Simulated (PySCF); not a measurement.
Hg, singlet (core potentials on Hg).

PySCF was given this input:
```python
from pyscf import gto, scf, dft

mol = gto.Mole()
mol.atom = '''
    Hg    0.00000000    0.00000000    0.00000000
'''
mol.basis = 'def2-svp'
mol.ecp = {'Hg': 'def2-svp'}
mol.verbose = 4
mol.build()

mf = dft.UKS(mol)
mf.xc = 'pbe0'
mf.kernel()
mf.analyze()
```

What does this run give for the number of basis functions, HOMO-LUMO gap, total energy, dipole moment?


The number of basis functions is 32 and the HOMO-LUMO gap is 7.51 eV. The total energy comes out as -153.5102 Eh and the dipole moment is 0.00 D.
